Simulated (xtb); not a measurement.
The xtb input:
```
$ xtb mol.xyz --gfn 2 --chrg -1 --ohess --json

# file mol.xyz
10

C      0.00186015     0.10449024     0.56640373
C     -0.00172720     1.41771511    -0.19203030
C      0.00006446    -1.22825686    -0.25191409
H     -0.88084995     0.06118922     1.22991746
H      0.88915671     0.06252487     1.22385812
H      0.00293214    -2.12288703     0.38856881
H      0.88547984     1.38891864    -0.89834554
H     -0.89370483     1.38757606    -0.89225478
H     -0.88482823    -1.27117245    -0.89022816
H      0.88062988    -1.26984023    -0.89627193
```

Q: What zero-point energy does xtb with GFN2-xTB give?

A: 53.0 kcal/mol

Q: What harmonic frequencies (imaginary ones negative) does GFN2-xTB give?

A: 218, 326, 345, 756, 836, 900, 944, 961, 1145, 1238, 1308, 1312, 1367, 1511, 1520, 1526, 1557, 2439, 2502, 2783, 2810, 2833, 2961, 2973 cm⁻¹
